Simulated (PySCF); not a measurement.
**Gas-phase XPS of (Me)1Al(OSiH2)2O, computed**

(Me)1Al(OSiH2)2O, CH₇AlO₃Si₂.
Bonds: Al1–C2, Al1–O3, Al1–O7, O3–Si4, Si4–O5, O5–Si6, Si6–O7. Hydrogens: H8, H9, H10 on C2; H11, H12 on Si4; H13, H14 on Si6.

Computed with delta-SCF UKS SCAN, pcX-2 on the ionised atom, pcseg-1 elsewhere, spin-free X2C in PySCF. Vertical ΔSCF values, vacuum level as zero.

Question: What binding energy does each computed site have?

Answer: 
```
atom(s)    bonded to     level  binding energy (eV)  2p1/2 (eV)  above the level's lowest (eV)  count
Si4/Si6  2 O and 2 H  Si 2p3/2               107.79      108.42                           0.00      2
     C2   3 H and Al      C 1s               290.32           –                           0.00      1
  O3/O7    Si and Al      O 1s               537.43           –                           0.00      2
     O5         2 Si      O 1s               537.73           –                          +0.30      1
    Al1    2 O and C     Al 1s              1567.46           –                           0.00      1
Si4/Si6  2 O and 2 H     Si 1s              1847.86           –                           0.00      2
```

The listed O 1s values span 0.30 eV, from O3/O7 (bonded to Si and Al) to O5 (bonded to 2 Si).

Question: Give the binding energy of Al 1s of Al1 in hartree and in kJ/mol.

Answer: 1567.46 eV = 57.6031 Eh = 151237 kJ/mol.

Question: Which effective nuclear charge Zeff reproduces each element's mean 1s value in the hydrogen-like formula E = 13.606 eV × Zeff²?

Answer: C (Z = 6): mean 290.3 eV, Zeff = 4.62, Z − Zeff = 1.38; O (Z = 8): mean 537.5 eV, Zeff = 6.29, Z − Zeff = 1.71; Al (Z = 13): mean 1567.5 eV, Zeff = 10.73, Z − Zeff = 2.27; Si (Z = 14): mean 1847.9 eV, Zeff = 11.65, Z − Zeff = 2.35. Means run over the listed sites, weighted by atom count.

One atom of each set of topologically equivalent atoms was ionised and stands for the set; in this conformer not all members are related by symmetry, and their own values weren't computed. 2p3/2 and 2p1/2 are the ΔSCF energy of one spin-free 2p hole plus the eigenvalues of a spin–orbit and ligand-field matrix of the shell. 2p1/2 minus 2p3/2 (ligand field included): Si 0.63 eV. The structure is a single PBE0-D3(BJ)/def2-SVP conformer in the gas phase; no vibrational or solvent corrections.

Cost: the PySCF run behind this (14 atoms in its input) needed 2.2 min of wall time on one thread of Intel Xeon at 2.5 GHz, with a peak memory of 0.7 GiB. The host was shared, so the time is rough.
